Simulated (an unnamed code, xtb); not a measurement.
**Ranking isomers of C4H7N3**

13 gas-phase structures of C4H7N3, from a drawn sample of its isomers (lower ones may exist). Each was relaxed with GFN2-xTB:

A. `Cc1cnnn1C`, a singlet
B. `NCc1cn[nH]c1`, a singlet
C. `Cc1cn(C)nn1`, a singlet
D. `CCc1cn[nH]n1`, a singlet
E. `CNc1cn[nH]c1`, a singlet
F. `Cc1nn[nH]c1C`, a singlet
G. `CCc1ncn[nH]1`, a singlet
H. `CCn1cnnc1`, a singlet
I. `CCn1nccn1`, a singlet
J. `Cc1n[nH]c(C)n1`, a singlet
K. `Cc1nncn1C`, a singlet
L. `Cn1cc(N)cn1`, a singlet
M. `CCn1ccnn1`, a singlet

Task: Estimate their order in r2SCAN-D4/def2-SVP energy at these geometries, lowest first.

Result: Calculated order at r2SCAN-D4/def2-SVP: J (0.0), G (24.1), K (64.4), D (81.0), L (81.7), F (83.2), H (85.2), I (87.8), B (87.9), E (98.3), A (105.0), C (105.4), M (115.5) kJ/mol. Less than 1 kcal/mol parts D and L; L and F; F and H; H and I; I and B; A and C, so the order within those pairs means little.

Energies above the lowest of each column, in kJ/mol; the last columns are at B3LYP/def2-SVP geometries and were run for some of them only (a dash: not run or not comparable):

```
structure  GFN2-xTB  HF/STO-3G  r2SCAN-D4/def2-SVP  B3LYP/def2-SVP  CCSD(T)/def2-SVP + ΔMP2/def2-TZVPP
        J       0.0        0.0                 0.0             0.0                                 0.0
        G      22.5       21.9                24.1            23.4                                20.9
        K      15.3       34.4                64.4            64.0                                   –
        D      83.9       72.9                81.0            83.7                                   –
        L      68.1      118.4                81.7            84.4                                   –
        F      76.2       62.3                83.2               –                                   –
        H      33.2       52.2                85.2               –                                   –
        I      61.8       73.1                87.8               –                                   –
        B     114.5      126.5                87.9               –                                   –
        E      88.2      131.7                98.3               –                                   –
        A      70.0       72.9               105.0               –                                   –
        C      72.7       77.0               105.4               –                                   –
        M      81.9       84.4               115.5               –                                   –
```

Every level run on J puts it lowest or level with the lowest. Some further structures that were screened fall inside this span and aren't listed. Flexible structures stand in one conformer each, not always the lowest. Frequencies (GFN2-xTB) were run for G, J alone. ΔMP2 is the change of the MP2 energy from the smaller to the larger basis.

Over these structures GFN2-xTB departs from r2SCAN-D4/def2-SVP by 18.7 kJ/mol on average once a common shift is removed. The r2SCAN-D4/def2-SVP energy: about 1.8 s on a shared host (unnamed code).

Hardware for the timed runs behind this: 4 threads of Arm Neoverse V1. The machines were shared, and the unnamed code was a development build.
